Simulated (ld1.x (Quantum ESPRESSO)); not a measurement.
Sm: PAW pseudisation with PBE, scalar-relativistic reference atom.

ld1.x (Quantum ESPRESSO) 7.5 was run on this input:

```
&input
   title='Sm', zed=62., rel=1, dft='PBE', iswitch=3,
   config='[Xe] 4f6 5d0 6s2 6p0',
   nld=4, rlderiv=2.90, eminld=-5.0, emaxld=5.0, deld=0.02
 /
 &inputp
   pseudotype=3, lpaw=.true., tm=.true., lloc=-1, rcloc=1.80,
   nlcc=.false.,
   which_augfun='BESSEL', rmatch_augfun=1.05,
   file_pseudopw='Sm.UPF', file_wfcaegen='ae.wfc', file_wfcncgen='nc.wfc', file_beta='beta', file_chi='chi', file_wfcusgen='us.wfc'
 /
8
5S  1  0   2.00   0.00  1.80  1.95  0.0
6S  2  0   2.00   0.00  1.80  1.95  0.0
5P  2  1   6.00   0.00  2.20  2.35  0.0
6P  3  1   0.00   0.00  2.20  2.35  0.0
5D  3  2   0.00   0.00  1.90  2.65  0.0
5D  3  2   0.00   0.85  1.90  2.65  0.0
4F  4  3   6.00   0.00  1.15  1.55  0.0
4F  4  3   0.00   4.20  1.15  1.55  0.0
 &test
   configts(1)='4f6 5s2 5p6 5d0 6s2 6p0'
 /
```

Command:

```bash
ld1.x < Sm.in > Sm.out
```

Resulting log (shortened: banner, matrices, multipoles, cross overlaps and the repeated all-electron block are left out):

```
Program LD1 v.7.5
     --------------------------- All-electron run ----------------------------

     Sm
     scalar relativistic calculation

     atomic number is 62.00
     dft =PBE   lsd =0 sic =0 latt =0  beta=0.20 tr2=1.0E-14
     Exchange-correlation= PBE
                           (   1   4   3   4   0   0   0)
     mesh =1259 r(mesh) =  99.27220 a.u. xmin = -7.00 dx = 0.01250
     1 Ry =  13.60569312 eV, c = 137.03599908

     n l     nl                  e(Ry)          e(Ha)          e(eV)
     1 0     1S 1( 2.00)     -3430.9348     -1715.4674    -46680.2466
     2 0     2S 1( 2.00)      -560.6449      -280.3224     -7627.9623
     2 1     2P 1( 6.00)      -500.0836      -250.0418     -6803.9843
     3 0     3S 1( 2.00)      -122.8350       -61.4175     -1671.2552
     3 1     3P 1( 6.00)      -103.9062       -51.9531     -1413.7157
     4 0     4S 1( 2.00)       -24.4078       -12.2039      -332.0844
     4 1     4P 1( 6.00)       -18.1886        -9.0943      -247.4685
     3 2     3D 1(10.00)       -78.2939       -39.1469     -1065.2424
     5 0     5S 1( 2.00)        -3.1802        -1.5901       -43.2685
     5 1     5P 1( 6.00)        -1.7074        -0.8537       -23.2302
     4 2     4D 1(10.00)        -9.4665        -4.7333      -128.7985
     4 3     4F 1( 6.00)        -0.1815        -0.0908        -2.4700
     5 2     5D 1( 0.00)        -0.1236        -0.0618        -1.6818
     6 0     6S 1( 2.00)        -0.2633        -0.1316        -3.5822
     6 1     6P 1( 0.00)        -0.0888        -0.0444        -1.2080

     final scf error:  7.8E-15 reached in  28 iterations

     Etot =  -20854.432852 Ry,  -10427.216426 Ha, -283739.013644 eV

     Ekin =   22293.799343 Ry,   11146.899671 Ha,  303322.592400 eV
     Encl =  -50769.955657 Ry,  -25384.977828 Ha, -690760.436536 eV
     Eh   =    8092.225354 Ry,    4046.112677 Ha,  110100.334842 eV
     Exc  =    -470.501892 Ry,    -235.250946 Ha,   -6401.504350 eV

     normalization and overlap integrals

     s(1S/1S) =  1.000000  <r> =   0.0227  <r2> =    0.0007  r(max) =   0.0144
     s(2S/2S) =  1.000000  <r> =   0.0970  <r2> =    0.0111  r(max) =   0.0819
     s(2P/2P) =  1.000000  <r> =   0.0855  <r2> =    0.0089  r(max) =   0.0662
     s(3S/3S) =  1.000000  <r> =   0.2549  <r2> =    0.0742  r(max) =   0.2341
     s(3P/3P) =  1.000000  <r> =   0.2533  <r2> =    0.0743  r(max) =   0.2283
     s(4S/4S) =  1.000000  <r> =   0.5791  <r2> =    0.3785  r(max) =   0.5408
     s(4P/4P) =  1.000000  <r> =   0.6132  <r2> =    0.4276  r(max) =   0.5615
     s(3D/3D) =  1.000000  <r> =   0.2310  <r2> =    0.0627  r(max) =   0.1869
     s(5S/5S) =  1.000000  <r> =   1.4099  <r2> =    2.2375  r(max) =   1.2654
     s(5P/5P) =  1.000000  <r> =   1.6611  <r2> =    3.1415  r(max) =   1.4339
     s(4D/4D) =  1.000000  <r> =   0.6707  <r2> =    0.5221  r(max) =   0.5903
     s(4F/4F) =  1.000000  <r> =   1.0194  <r2> =    1.4728  r(max) =   0.6129
     s(5D/5D) =  1.000000  <r> =   3.3473  <r2> =   14.1568  r(max) =   2.1660
     s(6S/6S) =  1.000000  <r> =   4.3206  <r2> =   21.2266  r(max) =   3.6615
     s(6P/6P) =  1.000000  <r> =   6.0658  <r2> =   42.3694  r(max) =   4.9425

     ------------------------ End of All-electron run ------------------------

     --------------------- Generating PAW atomic setup --------------------

      Generating local potential from pseudized AE potential:
      Matching radius rcloc =   1.8000

      Local pseudo, rcloc= 1.818 Estimated cut-off energy=     7.57 Ry

      Computing core charge for PAW:

       r > 0.90 : true rho core
       r < 0.90 : rho core = a sin(br)/r    a=  30.85  b=   2.95

      Integrated core pseudo-charge :  12.37
      Wfc-us  5S rcutus= 1.960  Estimated cut-off energy=    13.79 Ry
      Wfc-us  6S rcutus= 1.960  Estimated cut-off energy=    25.98 Ry
      Wfc-us  5P rcutus= 2.335  Estimated cut-off energy=    15.33 Ry
      Wfc-us  6P rcutus= 2.335  Estimated cut-off energy=    26.74 Ry
      Wfc-us  5D rcutus= 2.646  Estimated cut-off energy=    16.07 Ry
      Wfc-us  5D rcutus= 2.646  Estimated cut-off energy=    20.66 Ry
      Wfc-us  4F rcutus= 1.565  Estimated cut-off energy=    64.80 Ry
      Wfc-us  4F rcutus= 1.565  Estimated cut-off energy=    58.68 Ry

     Required augmentation: BESSEL   radius:    1.050000
     Suggested rho cutoff for augmentation: 137.02 Ry

     Estimated PAW energy = -603.836885 Ryd

     ------------------- End of pseudopotential generation -------------------

     Computing logarithmic derivative in   2.90559
     Computing logarithmic derivative in   2.90559
     Computing the partial wave expansion
     R is outside the sphere for l=    0 j= 0.00
     R is outside the sphere for l=    0 j= 0.00
     R is outside the sphere for l=    1 j= 0.00
     R is outside the sphere for l=    1 j= 0.00
     R is outside the sphere for l=    2 j= 0.00
     R is outside the sphere for l=    2 j= 0.00
     R is outside the sphere for l=    3 j= 0.00
     R is outside the sphere for l=    3 j= 0.00

     ---------------------- Testing the pseudopotential ----------------------

     Sm
     scalar relativistic calculation

     atomic number is 62.00   valence charge is 16.00
     dft = SLA  PW   PBX  PBC   lsd =0 sic =0 latt =0  beta=0.20 tr2=1.0E-14
     mesh =1259 r(mesh) =  99.27220 xmin = -7.00 dx = 0.01250

     n l     nl             e AE (Ry)        e PS (Ry)    De AE-PS (Ry)
     4 3     4F   1( 6.00)       -0.18154       -0.18161        0.00007
     1 0     5S   1( 2.00)       -3.18018       -3.18025        0.00007
     2 1     5P   1( 6.00)       -1.70739       -1.70745        0.00006
     3 2     5D   1( 0.00)       -0.12361       -0.12365        0.00004
     2 0     6S   1( 2.00)       -0.26329       -0.26331        0.00003
     3 1     6P   1( 0.00)       -0.08879       -0.08881        0.00002

     eps = 2.0E-15  iter =  8

     Etot =  -20854.432852 Ry,  -10427.216426 Ha, -283739.013644 eV
     Etotps =  -603.836886 Ry,    -301.918443 Ha,   -8215.619371 eV

     Ekin =     315.307107 Ry,     157.653554 Ha,    4289.971742 eV
     Encl =    -597.406460 Ry,    -298.703230 Ha,   -8128.128968 eV
     Ehrt =     148.764249 Ry,      74.382125 Ha,    2024.040725 eV
     Ecxc =    -470.501783 Ry,    -235.250891 Ha,   -6401.502870 eV

     ---------------------- End of pseudopotential test ----------------------
```

Generation and configuration tests took about 3.1 s on one core of a shared server CPU.

Transferability test of the new file with ld1.x, input:

```
&input
   title='Sm', zed=62., rel=1, dft='PBE', iswitch=2,
   config='[Xe] 4f6 5d0 6s2 6p0'
 /
 &test
   file_pseudo='Sm.UPF', nconf=8,
   configts(1)='4f6 5s2 5p6 5d0 6s2 6p0',
   configts(2)='4f6 5s2 5p6 5d0 6s1 6p0',
   configts(3)='4f6 5s2 5p6 5d0 6s0 6p0',
   configts(4)='4f5 5s2 5p6 5d0 6s0 6p0',
   configts(5)='4f5 5s2 5p6 5d1 6s1 6p0',
   configts(6)='4f6 5s2 5p6 5d0 6s1.5 6p0',
   configts(7)='4f6 5s2 5p5 5d0 6s2 6p0',
   configts(8)='4f5 5s2 5p6 5d0 6s2 6p0'
 /
```

```bash
ld1.x < Sm.test.in > Sm.test.out
```

Pseudopotential blocks of its output, shortened (energy terms left out; the distinct warnings before each block abridged to one line each):

```
     ---------------------- Testing the pseudopotential ----------------------

     n l     nl             e AE (Ry)        e PS (Ry)    De AE-PS (Ry)
     4 3     4F   1( 6.00)       -0.18154       -0.18161        0.00007
     1 0     5S   1( 2.00)       -3.18018       -3.18025        0.00007
     2 1     5P   1( 6.00)       -1.70739       -1.70745        0.00006
     3 2     5D   1( 0.00)       -0.12361       -0.12365        0.00004
     2 0     6S   1( 2.00)       -0.26329       -0.26331        0.00003
     3 1     6P   1( 0.00)       -0.08879       -0.08881        0.00002

     eps = 2.0E-15  iter =  8

     Etot =  -20854.432852 Ry,  -10427.216426 Ha, -283739.013644 eV
     Etotps =  -603.836886 Ry,    -301.918443 Ha,   -8215.619371 eV

     ---------------------- End of pseudopotential test ----------------------

          ---------------------- Testing the pseudopotential ----------------------

     n l     nl             e AE (Ry)        e PS (Ry)    De AE-PS (Ry)
     4 3     4F   1( 6.00)       -0.62951       -0.63010        0.00059
     1 0     5S   1( 2.00)       -3.63292       -3.63255       -0.00037
     2 1     5P   1( 6.00)       -2.15899       -2.15896       -0.00004
     3 2     5D   1( 0.00)       -0.52929       -0.52929        0.00000
     2 0     6S   1( 1.00)       -0.61881       -0.61876       -0.00005
     3 1     6P   1( 0.00)       -0.39011       -0.39006       -0.00005

     eps = 7.4E-15  iter = 11

     Etot =  -20853.995804 Ry,  -10426.997902 Ha, -283733.067302 eV
     Etotps =  -603.399689 Ry,    -301.699845 Ha,   -8209.671004 eV
     dEtot_ae =       0.437048 Ry
     dEtot_ps =       0.437197 Ry,   Delta E=      -0.000149 Ry

     ---------------------- End of pseudopotential test ----------------------

          ---------------------- Testing the pseudopotential ----------------------

     n l     nl             e AE (Ry)        e PS (Ry)    De AE-PS (Ry)
     4 3     4F   1( 6.00)       -1.15469       -1.15623        0.00154
     1 0     5S   1( 2.00)       -4.16337       -4.16258       -0.00079
     2 1     5P   1( 6.00)       -2.68503       -2.68499       -0.00005
     3 2     5D   1( 0.00)       -1.00111       -1.00113        0.00002
     2 0     6S   1( 0.00)       -1.01278       -1.01261       -0.00016
     3 1     6P   1( 0.00)       -0.72086       -0.72061       -0.00025

     eps = 5.3E-15  iter = 16

     Etot =  -20853.180749 Ry,  -10426.590375 Ha, -283721.977913 eV
     Etotps =  -602.584444 Ry,    -301.292222 Ha,   -8198.579026 eV
     dEtot_ae =       1.252103 Ry
     dEtot_ps =       1.252442 Ry,   Delta E=      -0.000339 Ry

     ---------------------- End of pseudopotential test ----------------------

          Warning: n=4, l=3 expected 0 nodes, found 1
     ---------------------- Testing the pseudopotential ----------------------

     n l     nl             e AE (Ry)        e PS (Ry)    De AE-PS (Ry)
     4 3     4F   1( 5.00)       -2.38289       -2.34400       -0.03889  !
     1 0     5S   1( 2.00)       -5.22437       -5.23626        0.01190  !
     2 1     5P   1( 6.00)       -3.67476       -3.67287       -0.00188
     3 2     5D   1( 0.00)       -1.79694       -1.79249       -0.00445
     2 0     6S   1( 0.00)       -1.61280       -1.62562        0.01281  !
     3 1     6P   1( 0.00)       -1.23667       -1.24213        0.00547  !

     eps = 8.9E-15  iter = 25

     Etot =  -20851.428368 Ry,  -10425.714184 Ha, -283698.135557 eV
     Etotps =  -600.846219 Ry,    -300.423109 Ha,   -8174.929265 eV
     dEtot_ae =       3.004484 Ry
     dEtot_ps =       2.990668 Ry,   Delta E=       0.013816 Ry

     ---------------------- End of pseudopotential test ----------------------

          ---------------------- Testing the pseudopotential ----------------------

     n l     nl             e AE (Ry)        e PS (Ry)    De AE-PS (Ry)
     4 3     4F   1( 5.00)       -1.04101       -0.99547       -0.04554  !
     1 0     5S   1( 2.00)       -3.88984       -3.90117        0.01133  !
     2 1     5P   1( 6.00)       -2.36624       -2.36201       -0.00423
     3 2     5D   1( 1.00)       -0.62537       -0.62032       -0.00505  !
     2 0     6S   1( 1.00)       -0.66285       -0.66681        0.00396
     3 1     6P   1( 0.00)       -0.41510       -0.41688        0.00178

     eps = 8.9E-15  iter = 22

     Etot =  -20853.741612 Ry,  -10426.870806 Ha, -283729.608843 eV
     Etotps =  -603.161615 Ry,    -301.580808 Ha,   -8206.431842 eV
     dEtot_ae =       0.691240 Ry
     dEtot_ps =       0.675271 Ry,   Delta E=       0.015969 Ry

     ---------------------- End of pseudopotential test ----------------------

          ---------------------- Testing the pseudopotential ----------------------

     n l     nl             e AE (Ry)        e PS (Ry)    De AE-PS (Ry)
     4 3     4F   1( 6.00)       -0.39482       -0.39508        0.00026
     1 0     5S   1( 2.00)       -3.39571       -3.39555       -0.00015
     2 1     5P   1( 6.00)       -1.92265       -1.92265       -0.00000
     3 2     5D   1( 0.00)       -0.31702       -0.31703        0.00001
     2 0     6S   1( 1.50)       -0.43533       -0.43532       -0.00001
     3 1     6P   1( 0.00)       -0.23328       -0.23327       -0.00001

     eps = 8.3E-15  iter = 10

     Etot =  -20854.258804 Ry,  -10427.129402 Ha, -283736.645597 eV
     Etotps =  -603.662765 Ry,    -301.831382 Ha,   -8213.250324 eV
     dEtot_ae =       0.174048 Ry
     dEtot_ps =       0.174122 Ry,   Delta E=      -0.000073 Ry

     ---------------------- End of pseudopotential test ----------------------

          ---------------------- Testing the pseudopotential ----------------------

     n l     nl             e AE (Ry)        e PS (Ry)    De AE-PS (Ry)
     4 3     4F   1( 6.00)       -0.97353       -0.97210       -0.00143
     1 0     5S   1( 2.00)       -3.96362       -3.96370        0.00009
     2 1     5P   1( 5.00)       -2.45674       -2.45718        0.00044
     3 2     5D   1( 0.00)       -0.71745       -0.71767        0.00021
     2 0     6S   1( 2.00)       -0.72774       -0.72769       -0.00005
     3 1     6P   1( 0.00)       -0.46128       -0.46116       -0.00012

     eps = 9.9E-15  iter = 17

     Etot =  -20852.362867 Ry,  -10426.181433 Ha, -283710.850054 eV
     Etotps =  -601.764670 Ry,    -300.882335 Ha,   -8187.425428 eV
     dEtot_ae =       2.069986 Ry
     dEtot_ps =       2.072217 Ry,   Delta E=      -0.002231 Ry

     ---------------------- End of pseudopotential test ----------------------

          ---------------------- Testing the pseudopotential ----------------------

     n l     nl             e AE (Ry)        e PS (Ry)    De AE-PS (Ry)
     4 3     4F   1( 5.00)       -1.21178       -1.12876       -0.08302  !
     1 0     5S   1( 2.00)       -4.05927       -4.06398        0.00471
     2 1     5P   1( 6.00)       -2.52293       -2.50852       -0.01441  !
     3 2     5D   1( 0.00)       -0.73509       -0.72162       -0.01347  !
     2 0     6S   1( 2.00)       -0.73131       -0.73447        0.00316
     3 1     6P   1( 0.00)       -0.46341       -0.46432        0.00091

     eps = 4.8E-15  iter = 17

     Etot =  -20853.758828 Ry,  -10426.879414 Ha, -283729.843073 eV
     Etotps =  -603.191436 Ry,    -301.595718 Ha,   -8206.837569 eV
     dEtot_ae =       0.674025 Ry
     dEtot_ps =       0.645451 Ry,   Delta E=       0.028574 Ry

     ---------------------- End of pseudopotential test ----------------------
```
